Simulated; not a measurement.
Results of a calculation; reference values are marked as such.
Kinetic energies: the exact non-interacting value of the Kohn-Sham orbitals and orbital-free approximations, as 100 (|E| - |E exact|)/|E exact|, negative where the magnitude is too small. Species: Ra+ [Rn] 7s1; Pb4+ [Xe] 4f14 5d10. Level of theory: non-relativistic Kohn-Sham, PBE, spin-polarised, spherical densities, point nucleus (a radial shooting solver on a logarithmic mesh with Libxc functionals). Every spin shell is full or empty, so the densities are truly spherical. Functionals are evaluated on that one density, not self-consistently.

exact (hartree): Ra+ 23093.1; Pb4+ 19520.1
Thomas-Fermi: Ra+ -4.46; Pb4+ -4.58
von Weizsacker: Ra+ -65.72; Pb4+ -64.88
TF + vW: Ra+ +29.82; Pb4+ +30.54
TF + vW/9: Ra+ -0.65; Pb4+ -0.67
TF + vW/5: Ra+ +2.40; Pb4+ +2.45
revAPBEK: Ra+ +0.19; Pb4+ +0.19
Perdew 92: Ra+ -0.64; Pb4+ -0.67
Thakkar: Ra+ -0.79; Pb4+ -0.78
Pearson: Ra+ -0.79; Pb4+ -0.83
DePristo-Kress: Ra+ -0.18; Pb4+ -0.19
Ernzerhof: Ra+ -0.45; Pb4+ -0.47

Of two timed runs behind this, the shorter took 0.27 s of wall time and the longer 0.32 s, on one thread (processor not recorded).
